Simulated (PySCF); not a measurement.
Radial density of Mt⁸¹⁺ (meitnerium, charge +81)

M06-2X, [Ar] 3d10, closed-shell 1S. Computed with PySCF 2.14 in an even-tempered Gaussian basis (16 s from 30 bohr⁻², ratio 2.5; 13 p from 39 bohr⁻², ratio 2.5; 7 d from 39 bohr⁻², ratio 2.5; 4 f from 150 bohr⁻², ratio 2.7; 3 g from 230 bohr⁻², ratio 2.7), with scalar relativity by spin-free X2C-1e.

```json
{"r (bohr)": "0.00923", "4πr²ρ (e/bohr)": "153.6"}
{"r (bohr)": "0.0155", "4πr²ρ (e/bohr)": "144.7"}
{"r (bohr)": "0.0261", "4πr²ρ (e/bohr)": "206.5"}
{"r (bohr)": "0.0439", "4πr²ρ (e/bohr)": "188.7"}
{"r (bohr)": "0.0739", "4πr²ρ (e/bohr)": "165.4"}
{"r (bohr)": "0.124", "4πr²ρ (e/bohr)": "149.9"}
{"r (bohr)": "0.209", "4πr²ρ (e/bohr)": "16.06"}
{"r (bohr)": "0.352", "4πr²ρ (e/bohr)": "0.09466"}
```

Densities and radii are taken from the X2C orbitals without a picture-change correction, which distorts them close to the nucleus.

Spin-orbit coupling, which splits the p, d and f shells strongly at this Z, is absent.
